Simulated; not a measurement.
Start from `C=C[SiH]1CN1` and change one atom or group to get `SC[SiH]1CN1`.

PBE0-D4/def2-TZVP geometries, multiplicity 1. Each molecule was computed in one conformer, which needn't be the lowest.

```
                                      property  `C=C[SiH]1CN1`
size of the dipole moment (PBE/def2-TZVPP) / D            1.73
       HOMO–LUMO gap (ωB97M-V/def2-TZVPP) / eV            9.88
            LUMO energy (PBE0/def2-TZVPP) / eV           -0.91
           HOMO–LUMO gap (PBE/def2-TZVPP) / eV            3.50
             HOMO energy (PBE/def2-TZVPP) / eV           -5.34
         HOMO–LUMO gap (B3LYP/def2-TZVPP) / eV            5.21
```

(1) Give the same properties after the change, and the shifts. (Estimate.)

Results:

(1) The program gave:
```tsv
property	`SC[SiH]1CN1`	shift
size of the dipole moment (PBE/def2-TZVPP) / D	1.30	-0.43
HOMO–LUMO gap (ωB97M-V/def2-TZVPP) / eV	10.46	0.58
LUMO energy (PBE0/def2-TZVPP) / eV	-0.02	0.89
HOMO–LUMO gap (PBE/def2-TZVPP) / eV	4.44	0.94
HOMO energy (PBE/def2-TZVPP) / eV	-5.33	0.01
HOMO–LUMO gap (B3LYP/def2-TZVPP) / eV	6.07	0.86
```

Dipoles are sizes alone; their direction can turn.

B3LYP here is the variant with VWN-RPA as its local correlation; programs differ in this.

Positive LUMOs are unbound, so they and the gaps depend on the basis.

Wall-clock times of runs on species here (12 atoms): PBE0-D4/def2-TZVPP single point (2 runs), 2.3 to 3.6 s each; wB97M-V/def2-TZVPP single point (2 runs), 7 to 13 s each; PBE0-D4/def2-TZVP relaxation (2 runs), 43 to 60 s each. They ran on 4 threads of Arm Neoverse V2 or Intel Xeon Platinum 8488C. The hosts were shared with other jobs. The program was a development build.
